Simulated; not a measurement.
The same ligand exchange along the group Mg, Zn, Cd.

Program: an electronic-structure code. Geometries: PBE0-D4/def2-TZVP. ΔE: electronic, gas phase. CCSD(T)/CBS is the MP2 limit (def2-TZVPP, def2-QZVPP) plus CCSD(T) − MP2 in def2-TZVPP, frozen cores. This one scheme is used for every species. DFT in def2-TZVPP. B3LYP here is the variant with VWN-RPA as its local correlation; programs differ in this. Elements past krypton have def2 core potentials. For Cd, Mg outer-core shells are correlated without core-valence functions, which leaves a few kJ/mol of doubt a bond. Scalar relativity is left out up to krypton. Each species was taken in one conformer, which may not be the lowest.

```csv
reaction,CCSD(T)/CBS(def2) (kcal/mol)
`C[S][Mg][S]C` + NH₃ → `C[S][Mg][NH2]` + CH₃SH,14.0
`C[S][Zn][S]C` + NH₃ → `C[S][Zn][NH2]` + CH₃SH,17.1
`C[S][Cd][S]C` + NH₃ → `C[S][Cd][NH2]` + CH₃SH,?
```

(1) Fill in the missing values. (Best estimate.)

Largest T1 diagnostic: 0.014, for `C[S][Zn][NH2]`.

Answers

(1) The calculation gave: `C[S][Cd][S]C` + NH₃ → `C[S][Cd][NH2]` + CH₃SH: +22.0 kcal/mol.

Wall times of runs on species here: PBE0-D4/def2-TZVP vibrational analysis (7 runs), 7.5 s to 2.2 min each. They ran on 2 to 4 threads of various AMD EPYC, Arm Neoverse and Intel Xeon processors (where recorded), plus one NVIDIA H100 GPU for one of the runs. Some shared hosts and GPUs; development build.
